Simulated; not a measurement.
H I, 1 electrons, occupied as 1s1.

Method: Dirac Kohn-Sham, exchange-only B88, spin-unpolarised, spherical densities, finite nucleus; Gaussian nuclear charge, rms radius 0.8783 fm; computed with a radial shooting solver on a logarithmic mesh with Libxc functionals.

Energy parts (Ry):
| part | energy |
|---|---|
| total | -0.89860 |
| kinetic | 0.89862 |
| electron-nucleus | -1.89229 |
| Hartree | 0.57763 |
| exchange | -0.48256 |

Orbitals (lengths in bohr, moments of r in powers of bohr; r(90%) holds 90 % of the orbital's charge):
\begin{tabular}{lrrrrr}
orbital & occ. & eigenvalue (Ry) & <r^4> & <r^2> & r(90%) \\ \hline
1s1/2 & 1 & -0.44094 & 39.13 & 3.736 & 2.99 \\
\end{tabular}

The highest occupied level is 1s1/2 at -5.999 eV. The density falls to 0.001 e/bohr^3 at r = 3.00 bohr. Summed over all electrons, <r^2> = 3.736 bohr^2, which gives a Langevin (diamagnetic) susceptibility term of -2.96 x 10^-6 cm^3/mol. For comparison, the ionisation energy in NIST's Atomic Spectra Database is 13.598 eV (theoretical). In exact Kohn-Sham theory the highest level is minus the ionisation energy, but local and semilocal functionals leave it too shallow, through self-interaction and a potential that decays too fast; potentials with the right tail come closer.

Run on one thread of a shared host, so times are rough (Arm Neoverse V2): 0.04 s of CPU time, 0.04 s wall, 23 iterations on 2208 mesh points.

Beside tabulated values, note that spin-unpolarised runs miss the spin-polarisation part of the exchange energy of open shells.
